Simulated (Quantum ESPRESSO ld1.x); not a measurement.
The numbers below are computed, except where a source is named.
Md40+, 61 electrons, occupied as [Kr] 4d10 4f14 5s1 (the NIST ground configuration). Code: ld1.x of Quantum ESPRESSO 7.5. Model: Dirac Kohn-Sham, relativistic LDA (MacDonald-Vosko exchange, VWN5 correlation), spin-unpolarised, spherical densities, point nucleus.

Unscreened Slater integrals over Kohn-Sham orbitals (cm^-1). Large and small components are both included.

\begin{tabular}{lr}
integral & value \\ \hline
F0(5s1/2,5s1/2) & 386240 \\
F0(5s1/2,4f7/2) & 460840 \\
G3(5s1/2,4f7/2) & 53654 \\
F0(5s1/2,4f5/2) & 462430 \\
G3(5s1/2,4f5/2) & 52391 \\
F0(5s1/2,4d5/2) & 455690 \\
G2(5s1/2,4d5/2) & 58973 \\
F0(4f7/2,4f7/2) & 686950 \\
F2(4f7/2,4f7/2) & 362730 \\
F4(4f7/2,4f7/2) & 236380 \\
F6(4f7/2,4f7/2) & 172830 \\
F0(4f7/2,4f5/2) & 692420 \\
F2(4f7/2,4f5/2) & 364800 \\
F4(4f7/2,4f5/2) & 237530 \\
G2(4f7/2,4f5/2) & 360130 \\
G4(4f7/2,4f5/2) & 234630 \\
G6(4f7/2,4f5/2) & 171530 \\
F0(4f7/2,4d5/2) & 657790 \\
F2(4f7/2,4d5/2) & 327030 \\
F4(4f7/2,4d5/2) & 211990 \\
G1(4f7/2,4d5/2) & 340690 \\
G3(4f7/2,4d5/2) & 232660 \\
G5(4f7/2,4d5/2) & 170170 \\
F0(4f5/2,4f5/2) & 698080 \\
F2(4f5/2,4f5/2) & 367110 \\
F4(4f5/2,4f5/2) & 238880 \\
F0(4f5/2,4d5/2) & 662460 \\
F2(4f5/2,4d5/2) & 327070 \\
F4(4f5/2,4d5/2) & 211290 \\
G1(4f5/2,4d5/2) & 336130 \\
G3(4f5/2,4d5/2) & 229710 \\
G5(4f5/2,4d5/2) & 168050 \\
F0(4d5/2,4d5/2) & 642360 \\
F2(4d5/2,4d5/2) & 326900 \\
F4(4d5/2,4d5/2) & 221540 \\
\end{tabular}

The calculation behind this took 0.74 s (wall time) on one thread of Intel Xeon at 2.6 GHz. The host was shared with other jobs.
